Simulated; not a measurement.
Trial structure: S2Si3, start arrangement: square pyramid, atoms in the order Si-S-Si-Si-S.

```xyz
5

Si     1.5624     0.0000    -0.3138
S      0.0000     1.5624    -0.3138
Si    -1.5624     0.0000    -0.3138
Si     0.0000    -1.5624    -0.3138
S      0.0000     0.0000     1.2550
```
Charge 0, spin multiplicity 1.

Task: Describe the outcome of relaxing it with PBE-D3(BJ)/def2-TZVP, restricted.

Result: After 13 energy evaluations the energy has fallen by 3.29 eV and the atoms rearrange to a network that is three-dimensional, 6 bonds (2 S with 3 neighbours, 3 Si with 2 neighbours). Against the start: No longer counted as bonds: Si1–Si4 (2.21 → 2.48 Å), S2–S5 (2.21 → 3.07 Å), Si3–Si4 (2.21 → 2.48 Å). The two Si–Si pairs are still within bonding distance and are left out of the count only because each is bridged by both S atoms, in a folded four-ring. Newly counted as bonds: S2–Si4 (3.12 → 2.41 Å). The end point (C2v): minimum.

Final geometry:
```xyz
5

Si     1.6642     0.3054     0.1832
S      0.0000     1.1180    -1.1173
Si    -1.6642     0.3054     0.1832
Si     0.0000    -1.2685    -0.7614
S      0.0000    -0.4602     1.5121
```

The multiplicity was held at 1; other spin states were not compared, and one may lie lower. Bonds are judged by distance (1.2 times the sum of covalent radii, 1.32 for bridging hydrogen, 1.5 where pieces are held stiffly; atoms across a four-ring of two O, N, S or halogen bridges, and doubly bridged s-block atoms, are not joined).

The first relaxation and Hessian took very roughly 90 core-seconds.
